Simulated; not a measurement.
`[F][Ga-]1([Cl])[O]C=CC=[O+]1` + H₂O → `[OH][Ga]([F])[Cl]` + `O=C/C=C\O` at 700 K and 1 bar (formal hydrolysis of a Ga–O bond).

Gas-phase electronic energies from the program, PBE0-D4/def2-TZVP geometries. CBS: MP2 limit from def2 TZ/QZ plus the TZ coupled-cluster correction, frozen cores. This one scheme is used for every species. For Ga outer-core shells are correlated without core-valence functions, which leaves a few kJ/mol of doubt a bond. Scalar relativity is left out up to krypton. One conformer a species, not always the lowest.

```json
{"species": "`[F][Ga-]1([Cl])[O]C=CC=[O+]1`", "CCSD(T)/CBS energy (Eh)": "-2749.96297", "H − E (kJ/mol)": "255.4", "S (J/(mol·K))": "535.5"}
{"species": "H₂O", "CCSD(T)/CBS energy (Eh)": "-76.37941", "H − E (kJ/mol)": "80.5", "S (J/(mol·K))": "218.4"}
{"species": "`[OH][Ga]([F])[Cl]`", "CCSD(T)/CBS energy (Eh)": "-2559.41427", "H − E (kJ/mol)": "97.5", "S (J/(mol·K))": "398.6"}
{"species": "`O=C/C=C\\O`", "CCSD(T)/CBS energy (Eh)": "-266.88308", "H − E (kJ/mol)": "235.0", "S (J/(mol·K))": "375.8"}
```

H − E and S are ideal-gas, rigid-rotor, harmonic terms from PBE0-D4/def2-TZVP, for one conformer and one mirror image of each species. 1 Eh = 2625.50 kJ/mol, R = 8.31446 J/(mol·K).

**Question.** By hand: ΔE, ΔH, ΔS and ΔG.

**Answer.** ΔE = (-2559.41427) + (-266.88308) − (-2749.96297) − (-76.37941) = 0.04503 Eh = 118.2 kJ/mol. Δ(H − E) = 97.5 + 235.0 − 255.4 − 80.5 = -3.4, so ΔH = 114.8 kJ/mol. ΔS = 398.6 + 375.8 − 535.5 − 218.4 = 20.5 J/(mol·K). ΔG = 114.8 − 700 × (20.5)/1000 = 100.5 kJ/mol.

**Question.** By hand: the equilibrium constant, and the temperature at which ΔG would vanish if ΔH and ΔS stayed fixed.

**Answer.** log₁₀ K = −ΔG/(RT ln 10) = -7.5. ΔG = 0 at ΔH/ΔS = 5600 K, far beyond where these terms or the molecules hold.

ΔH outweighs TΔS. A doubt of 5 kJ/mol in ΔE shifts log₁₀ K by 0.4 here. Other conformers and mirror images would add mixing entropy, several J/(mol·K) or more a flexible species. Modes under 60 cm⁻¹, often nearly free rotors, make the harmonic entropy too high. These are equilibria of isolated gas molecules and say nothing of rates. Largest T1 diagnostic: 0.018 (customary marks: 0.02 for closed shells, 0.045 for open ones).

Wall-clock times of runs on species here (3 to 11 atoms): PBE0-D4/def2-TZVP relaxation (4 runs), 0.8 to 35 s each on 2 threads, plus one NVIDIA H100 GPU for one of the runs; PBE0-D4/def2-TZVP vibrational analysis (4 runs), 0.8 s to 4.3 min each on 2 threads, plus one NVIDIA H100 GPU for one of the runs. The processor was AMD EPYC 7R13 (where recorded). Some hosts and some GPUs were shared, and the program was a development build.
